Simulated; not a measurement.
Consider the formal exchange of groups at the Si–Si bond: `NC[SiH2][SiH2]Cl` + `[CH3][ZnH]` → `[CH3][Zn][SiH2]Cl` + `NC[SiH3]`.

Calculated with an electronic-structure code (gas phase, PBE0-D4/def2-TZVP geometries, no zero-point term in ΔE). CBS: MP2 limit from def2 TZ/QZ plus the TZ coupled-cluster correction, frozen cores. Functionals use def2-TZVPP. Scalar relativity is left out up to krypton. Each species was taken in one conformer, which may not be the lowest.

```csv
level,ΔE (kJ/mol)
BLYP-D4,-19.5
B97M-V,-12.0
PBE-QIDH,-21.1
PBE,-21.4
```

Problem. What does CCSD(T)/CBS give? (Best estimate.)

Solution. The program gave: -23.2 kJ/mol. The listed levels differ from it by 3.7, 11.2, 2.1, 1.8 kJ/mol.

Largest T1 diagnostic among the species: 0.014.

The D4 term adds +7.3 kJ/mol with B3LYP and +4.3 kJ/mol with PBE0; it sums over pairs of atoms, weighted by their polarisabilities, and B3LYP, whose exchange is more repulsive, gets the larger term. Leaving LDA and LC-ωPBE aside and taking each functional with its dispersion term where it has one, the values, not all of them listed here, spread over 13.0 kJ/mol, from B2PLYP to B97M-V. LDA lies +6.6 kJ/mol from PBE without D4. At CCSD(T), def2-SVP lies −4.7 kJ/mol from the extrapolated value and def2-TZVPP +3.5 kJ/mol.

B3LYP here is the variant with VWN-RPA as its local correlation; programs differ in this.

CCSD(T)/CBS has its own doubt, a few kJ/mol, so smaller differences from it don't rank the levels.

Wall-clock times of runs on species here (6 to 13 atoms): BLYP-D4/def2-TZVPP single point (4 runs), 0.85 to 2.4 s each; PBE0-D4/def2-TZVPP single point (4 runs), 1 to 3.6 s each; PBE0-D4/def2-TZVP relaxation (4 runs), 3.7 to 35 s each; CCSD(T)/def2-TZVPP single point (2 runs), 38 s to 2.8 min each. They ran on 2 to 4 threads of various AMD EPYC, Arm Neoverse and Intel Xeon processors (where recorded). Some hosts were shared, so the times are rough. The program was a development build.
